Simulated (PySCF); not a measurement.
## Correlation energy of Th⁴⁴⁺ (thorium, charge +44)

Starting occupation: [Kr] 4d10. Computed with PySCF 2.14 in an even-tempered Gaussian basis (16 s from 5.8 bohr⁻², ratio 2.8; 14 p from 7.5 bohr⁻², ratio 2.8; 9 d from 7.5 bohr⁻², ratio 2.8; 3 f from 34 bohr⁻², ratio 3), with X2C-1e with screened-nucleus spin-orbit coupling, Gaussian nucleus. Frozen: [Ar] 3d10; 18 electrons correlated; the 90 highest virtual spinors left out.

MP2 pair energies summed by pair of shells (mhartree):

```
       pair   energy  share (%)
4d3/2-4d5/2  -103.45       27.4
4d5/2-4d5/2   -72.88       19.3
4d3/2-4d3/2   -34.71        9.2
4d5/2-4p3/2   -33.40        8.8
4d3/2-4p3/2   -23.18        6.1
4d5/2-4s1/2   -18.96        5.0
4d5/2-4p1/2   -18.02        4.8
4p1/2-4p3/2   -14.68        3.9
4p3/2-4p3/2   -13.55        3.6
4d3/2-4s1/2   -12.80        3.4
4d3/2-4p1/2   -11.33        3.0
4p3/2-4s1/2    -8.94        2.4
4p1/2-4s1/2    -4.77        1.3
4p1/2-4p1/2    -4.20        1.1
4s1/2-4s1/2    -2.99        0.8
```

Total MP2 correlation energy: -377.86 mhartree.

At this charge the one-electron X2C treatment keeps the bare 1/r₁₂, with no two-electron picture change or Breit term. The effect here is smaller than on the frozen 1s shell.
